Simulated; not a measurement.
A nudged elastic band was laid between two geometries of CH3Cl2In + H2 (9 atoms, charge 0, multiplicity 1).

Method: RKS PBE-D4/def2-SVP.

```json
{"movable images": "7", "climbing image": "yes", "spring": "5.0 eV/Å²", "optimiser": "quadratic models (default)", "start path": "through a guess of the saddle point", "force threshold": "0.05 eV/Å", "iteration limit": "60", "end points": "relaxed"}
```

Initial state:

```xyz
9
Properties=species:S:1:pos:R:3
In 0.057 0.092 0.394
C 0.050 0.398 2.528
H -0.893 -0.004 2.940
H 0.925 -0.121 2.960
H 0.120 1.484 2.724
Cl 2.025 -0.022 -0.923
Cl -1.895 -0.063 -0.947
H -0.714 -2.544 0.476
H -0.147 -2.686 0.979
```

Final state:

```xyz
9
Properties=species:S:1:pos:R:3
In -0.190 -0.811 -0.396
C 0.060 -0.223 2.607
H -0.880 0.185 2.186
H 0.138 0.113 3.659
H 0.938 0.167 2.054
Cl 1.760 0.445 -0.864
Cl -2.153 0.500 -0.558
H -0.195 -2.511 -0.152
H 0.049 -1.331 2.594
```

(1) Which bonds break or form, and what moves?

(2) What energy profile does the band end with?

(3) What is the geometry of the highest image?

## Answers

(1) Bonds broken: In1–C2, H8–H9. Bonds formed: In1–H8, C2–H9. CH3Cl2In + H2 becomes CH4 + Cl2HIn.

(2) The forces met the threshold. The highest image is number 3 of 0 to 8, 1.92 eV above the first end and 2.38 eV above the last; the last end lies 0.46 eV below the first. Neighbouring images differ by up to 1.8 eV, so the band resolves the path poorly. A vibrational analysis at the climbing image gives one clearly imaginary mode, 1673i cm⁻¹: a first-order saddle point. The orbitals stay closed-shell, which can raise the energy where a bond breaks towards radicals; this wasn't checked here.

```
image  path coordinate (Å)  energy (eV)  In1–C2 (Å)  H8–H9 (Å)  In1–H8 (Å)
    0                 0.00         0.00        2.16       0.77        2.75
    1                 1.11         0.01        2.16       0.77        2.75
    2                 2.22         0.16        2.17       0.77        2.61
    3                 3.33         1.92        2.37       1.12        1.97
    4                 3.89         0.49        2.66       1.61        1.79
    5                 4.45        -0.25        3.02       2.05        1.72
    6                 5.00        -0.42        3.15       2.51        1.72
    7                 5.56        -0.46        3.10       2.83        1.72
    8                 6.12        -0.46        3.07       3.00        1.72
```

(3) 
```xyz
9
Properties=species:S:1:pos:R:3:forces:R:3
In -0.086 -0.384 0.027 0.00 0.00 0.01
C -0.054 -0.053 2.372 0.02 -0.01 0.00
H -1.041 0.408 2.571 -0.01 0.01 0.00
H 0.112 -0.822 3.164 -0.01 0.00 0.00
H 0.768 0.682 2.478 0.00 0.00 0.00
Cl 1.902 0.307 -1.016 0.00 0.00 0.00
Cl -2.219 -0.056 -0.898 0.00 0.00 0.00
H 0.095 -2.176 0.825 0.01 0.00 0.00
H 0.051 -1.373 1.608 0.00 0.00 -0.01
```

Time of the run: 2.4 min on 2 threads of Intel(R) Xeon(R) 6975P-C (Granite Rapids), on a shared host, peak memory 0.16 GiB.
